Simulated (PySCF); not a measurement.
## Multinuclear NMR of C$_{7}$H$_{13}$PSi

Atom-mapped SMILES (the numbers label the heavy atoms): `[CH3:1][c:2]1[pH:3][c:4]([SiH3:5])[c:6]([CH3:7])[c:8]1[CH3:9]`. Hydrogens are named by the atom that carries them.

How the numbers were obtained: GFN2-xTB geometry, GIAO PBE0/pcSseg-1 shieldings, in PySCF (no solvent, no relativistic terms, a single conformation, fast rotation and ring inversion assumed for equivalent nuclei).

**Question.** Where does ³¹P resonate?

**Answer.** 
| atoms | environment | σ (ppm) | δ (ppm) |
| --- | --- | --- | --- |
| P3 | ring phosphorus | 358.9 | -27.3 |

Shieldings were converted by a linear fit to measured shifts: ³¹P (scatter 18.1 ppm rms vs H3PO4, solution or neat liquid). A few per cent of atoms miss by over 2 rms, more outside the fitted compound classes.

On a 500 MHz spectrometer ³¹P resonates near 202.4 MHz, so 1 ppm is 202.4 Hz.

**Question.** What are the ²⁹Si shifts?

**Answer.** 
| atoms | environment | σ (ppm) | δ (ppm) |
| --- | --- | --- | --- |
| Si5 | silicon bonded to C, 3 H | 437.5 | -79.7 |

Shieldings were converted by a linear fit to measured shifts: ²⁹Si (scatter 8.9 ppm rms, 25.8 ppm with the 6 outliers that the fit left out vs TMS, solution or neat liquid). A few per cent of atoms miss by over 2 rms, more outside the fitted compound classes.

On a 300 MHz spectrometer ²⁹Si resonates near 59.6 MHz, so 1 ppm is 59.6 Hz.

Run time: the PBE0/pcSseg-1 NMR shielding run behind this (22 atoms in its input) took 50 s (wall time) on one thread (processor not recorded).
